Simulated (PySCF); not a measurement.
Mapped SMILES: `[CH3:1][CH2:2][c:3]1[cH:4][cH:5][cH:6][cH:7][c:8]1[NH2:9]`. Each H is labelled by its parent atom.

Geometry: PBE0-D3(BJ)/def2-SVP; GIAO absolute shieldings from PySCF 2.14.0 with density-fitted response routines, gas phase, non-relativistic, averaged over equivalent atoms.

At PBE0/pcSseg-1 (208 basis functions, 57 s wall time on 1 thread of an Arm Neoverse N1, shared host):
```tsv
atoms	σ (ppm)
C8	35.3
C4	49.0
C6	51.1
C3	54.6
C5	62.0
C7	67.0
C2	156.5
C1	168.3
N9	192.3
H(C6)	24.14
H(C4)	24.17
H(C5)	24.51
H(C7)	24.72
H(N9)	28.13
H(C2)	28.85
H(C1)	30.24
```

Problem. What do these become at CAM-B3LYP/pcSseg-1?

Solution. 
| atoms | σ at CAM-B3LYP/pcSseg-1 | change |
| --- | --- | --- |
| C8 | 28.1 | -7.2 |
| C4 | 42.8 | -6.2 |
| C6 | 45.0 | -6.1 |
| C3 | 48.7 | -5.9 |
| C5 | 56.8 | -5.2 |
| C7 | 61.9 | -5.1 |
| C2 | 154.7 | -1.8 |
| C1 | 166.3 | -2.0 |
| N9 | 194.9 | +2.6 |
| H(C6) | 24.21 | +0.07 |
| H(C4) | 24.23 | +0.06 |
| H(C5) | 24.60 | +0.09 |
| H(C7) | 24.79 | +0.07 |
| H(N9) | 28.27 | +0.14 |
| H(C2) | 28.94 | +0.09 |
| H(C1) | 30.28 | +0.04 |

The largest change is at C8 (aromatic carbon bearing nitrogen). Cost: 208 basis functions, 70 s wall time on 1 thread of an Arm Neoverse N1, shared host. The order of the carbon signals is the same at both levels.
